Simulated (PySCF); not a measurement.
Cartesian coordinates in Å; atom numbers follow the order of the lines, from 1:
```xyz
13

Hf   -0.114   -0.312   -1.284
N    -0.753   -1.060    0.867
C    -1.209    0.224    0.838
C    -0.141    1.143    0.872
C     1.035    0.365    0.948
C     0.607   -0.979    0.953
H    -2.277    0.438    0.768
H    -0.210    2.229    0.824
H     2.063    0.723    0.968
H     1.221   -1.880    0.987
Cl    2.086   -0.323   -2.114
Cl   -1.143    1.536   -2.307
Cl   -1.134   -2.156   -2.298
```

One conformer, scalar relativity only through the core potential, equivalent nuclei averaged, no solvent. σ from GIAO-B3LYP/pcSseg-1 (def2-TZVP on Hf); PBE0-D3(BJ)/def2-SVP structure; PySCF.

δ = σ(ref) − σ, references computed at the same level: TMS for 13C (179.24 ppm) and 1H (31.38 ppm); NH3 for 15N (263.54 ppm); HCl for 35Cl (930.46 ppm).

```json
{"atoms": "Cl11/Cl12/Cl13", "nucleus": "35Cl", "count": "3", "δ (ppm)": "?"}
{"atoms": "H7/H10", "nucleus": "1H", "count": "2", "δ (ppm)": "7.52"}
{"atoms": "H8/H9", "nucleus": "1H", "count": "2", "δ (ppm)": "7.16"}
{"atoms": "N2", "nucleus": "15N", "count": "1", "δ (ppm)": "?"}
{"atoms": "C4/C5", "nucleus": "13C", "count": "2", "δ (ppm)": "132.2"}
{"atoms": "C3/C6", "nucleus": "13C", "count": "2", "δ (ppm)": "138.7"}
```

Estimate the values marked ?.

Answers


- N2: 320.4 ppm, nitrogen bonded to 2 C, Hf
- Cl11/Cl12/Cl13: 423 ppm, chlorine bonded to Hf

Hf is described by an effective core potential, so it has no shielding of its own here; spin–orbit effects on the atoms bonded to it, which can be large, are absent, and the values of these neighbours are rough. Shifts are as computed, not scaled to solution data. Of 1309 compounds with measured shifts, 239 miss one by over three times the rms of a fit or turn the order of signals round; such compounds aren't used in these exercises. The averaged Cl atoms aren't alike in the static structure (σ from 468 to 529 ppm); the average presumes fast exchange among these sites. Experimental scales use liquid or dissolved standards, which lie at an offset from isolated NH3 (liquid NH3: subtract about 20 ppm). Unscaled 15N shifts of sp2 nitrogen come out 20 to 40 ppm too high even then.

The B3LYP/pcSseg-1 Hf:def2-TZVP NMR shielding run behind this (13 atoms in its input) needed 51 s (wall time) on one thread of Intel Xeon Platinum 8259CL, with a peak memory of 1.3 GiB. The host was shared with other jobs, which can slow a run.
